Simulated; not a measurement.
Harmonic frequencies (cm⁻¹) at PBE0-D4/def2-TZVP from the program: 78, 83, 102, 126, 243, 258, 367, 453, 545, 559, 589, 721, 730, 779, 795, 1231, 1447, 1450, 1971, 2146, 3073, 3173, 3180, 3462.

(1) Which molecule is it?
A. `[OH][SnH]([F])[F]`
B. `[OH][SnH2][OH]`
C. `[NH2][Sn]([F])([F])[F]`
D. `C#[C][SnH]([CH3])[Cl]`

## Answers

(1) D.

Wall-clock times of runs on species here: PBE0-D4/def2-TZVP vibrational analysis (4 runs), 40 s to 2.5 min each. They ran on 2 to 4 threads of Arm Neoverse V2 (where recorded). Some shared hosts; development build.
